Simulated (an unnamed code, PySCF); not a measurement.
Gas-phase reaction R1 → P1, each structure at its B3LYP-D3(BJ)/def2-TZVP stationary point, reached from a drawn start; harmonic modes at that level show minima.
R1, FGeH7OSi (SMILES F.[SiH3][O][GeH3]) (charge 0, multiplicity 1, Z-matrix in Å and degrees):
```
O
Si 1 1.6567
H 2 1.4754 1 107.32
H 2 1.4819 3 110.51 1 119.83
H 2 1.4819 3 110.51 4 120.35
Ge 1 1.8124 2 130.75 3 -179.98
H 6 1.5278 1 104.52 2 179.98
H 6 1.5355 7 113.17 1 115.91
H 6 1.5355 7 113.17 8 128.18
H 1 1.6669 2 118.10 3 0.07
F 10 0.9464 7 107.88 6 179.94
```
P1, FGeH7OSi (SMILES O[SiH3].[F][GeH3]) (charge 0, multiplicity 1):
```xyz
11

F     -0.2859    -0.7990    -1.7244
Ge    -1.8895    -0.2049    -1.2515
H     -2.8687    -1.0741    -2.0485
H     -1.9159     1.2693    -1.6607
H     -1.9745    -0.4274     0.2602
Si     1.6043     0.1872     1.4472
O      1.1803     0.8132    -0.0160
H      2.8255    -0.6521     1.3644
H      0.5162    -0.6488     2.0185
H      1.8532     1.3399     2.3373
H      0.9551     0.1967    -0.7264
```

P less R. No zero-point or thermal terms; no spin–orbit coupling. One arrangement of each flexible species, with no search for the lowest. No counterpoise correction.

Frozen-core correlation throughout. In cc and def2 sets filled d and f shells under p-block atoms count as core. CBS: X⁻³ extrapolation of the correlation energy, Hartree–Fock from the larger set.

Run with the unnamed code (Gaussian orbitals); PySCF for the D3/D4 terms. No computed number here is a measurement.

PBE/def2-TZVPPD gives -2.07 kcal/mol for the reaction energy.

Q: Predict the shift from PBE, with its sign, for: PBE-D3(BJ)/def2-TZVPPD, r2SCAN/def2-TZVPPD, PBE0/def2-TZVPPD, wB97M-V/def2-TZVPPD, B2PLYP/def2-TZVPPD, MP2/CBS(def2-TZVPPD, def2-QZVPPD), MP2/CBS(def2-TZVPPD, def2-QZVPPD) + ΔCCSD(T)/def2-TZVPPD.

A: PBE-D3(BJ)/def2-TZVPPD 0.55; r2SCAN/def2-TZVPPD -0.28; PBE0/def2-TZVPPD 0.42; wB97M-V/def2-TZVPPD 0.11; B2PLYP/def2-TZVPPD -0.01; MP2/CBS(def2-TZVPPD, def2-QZVPPD) 0.94; MP2/CBS(def2-TZVPPD, def2-QZVPPD) + ΔCCSD(T)/def2-TZVPPD 0.36 kcal/mol. 5 of 7 lie above PBE; the widest gap is to MP2/CBS(def2-TZVPPD, def2-QZVPPD).

The unnamed code is a first-principles code.
